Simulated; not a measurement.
H2BO (charge 1, multiplicity 1), drawn as SMILES `B[O+]`. The relaxed geometry below is not a boryl group with two ordinary B–H bonds: it is H2 bound side-on to the boron of BO+ (H–H 0.8762 Å, B–H 1.3443 Å).

Z-matrix (Å, degrees):
```
B
O 1 1.1834
H 1 1.3443 2 160.97
H 3 0.8762 1 70.98 2 -180.00
```
Charge +1, spin multiplicity 1.

**Question.** Give the natural occupations of the active orbitals, the CASSCF energy and the corrected energy for all-electron (no frozen core) SC-NEVPT2@CASSCF(2e,2o)/cc-pVTZ // B3LYP-D3(BJ)/def2-TZVP.

**Answer.** 
```yaml
natural_occupations: 1.92, 0.08
CASSCF energy: -100.3543 Ha
corrected_energy: -100.6661 Ha
```
